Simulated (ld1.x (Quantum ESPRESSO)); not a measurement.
## Pseudopotential generation for Pa: TM, PBE, scalar-relativistic.

The input file (ld1.x (Quantum ESPRESSO) 7.5):

```
&input
   title='Pa', zed=91., rel=1, dft='PBE', iswitch=3,
   config='[Rn] 5f2 6d1 7s1 7p0',
   nld=4, rlderiv=3.10, eminld=-6.0, emaxld=5.0, deld=0.02
 /
 &inputp
   pseudotype=2, tm=.true., lloc=-1, rcloc=1.20,
   nlcc=.false.,
   file_pseudopw='Pa.UPF', file_wfcaegen='ae.wfc', file_wfcncgen='nc.wfc', file_beta='beta', file_chi='chi'
 /
4
6S  1  0   2.00   0.00  1.90  1.90  0.0
6P  2  1   6.00   0.00  2.05  2.05  0.0
6D  3  2   1.00   0.00  2.85  2.85  0.0
5F  4  3   2.00   0.00  1.60  1.60  0.0
 &test
   configts(1)='5f2 6s2 6p6 6d1 7s1 7p0'
 /
```

Command:

```bash
ld1.x < Pa.in > Pa.out
```

Resulting log (shortened: banner, matrices, multipoles, cross overlaps and the repeated all-electron block are left out):

```
[... start of the log left out ...]

      Wfc   6P  rcut= 2.042  Using Troullier-Martins method

      Wfc   6D  rcut= 2.827  Using Troullier-Martins method

      Wfc   5F  rcut= 1.591  Using Troullier-Martins method

       Warning: n=2, l=0 expected 1 nodes, found 2
       Setting wfc to zero for this iteration
       (This warning will only be printed once per wavefunction)

     ------------------- End of pseudopotential generation -------------------

     Computing logarithmic derivative in   3.10468

       Warning: n=3, l=2 expected 0 nodes, found 1
       Setting wfc to zero for this iteration
       (This warning will only be printed once per wavefunction)

       Warning: n=1, l=0 expected 0 nodes, found 2
       Setting wfc to zero for this iteration
       (This warning will only be printed once per wavefunction)

       Warning: n=2, l=1 expected 0 nodes, found 2
       Setting wfc to zero for this iteration
       (This warning will only be printed once per wavefunction)

     [... 2 repeated lines left out ...]
       (This warning will only be printed once per wavefunction)

 %%%%%%%%%%%%%%%%%%%%%%%%%%%%%%%%%%%%%%%%%%%%%%%%%%%%%%%%%%%%%%%%%%%%%%%%%%%%%%
     Error in routine run_pseudo (1):
     Errors in PS-KS equation
 %%%%%%%%%%%%%%%%%%%%%%%%%%%%%%%%%%%%%%%%%%%%%%%%%%%%%%%%%%%%%%%%%%%%%%%%%%%%%%

     stopping ...
```

The run stopped because the pseudo-atom solver did not find the valence states with the expected number of nodes, which is the usual sign of a ghost state.

The run took about 1.2 s on one core of a shared server CPU.
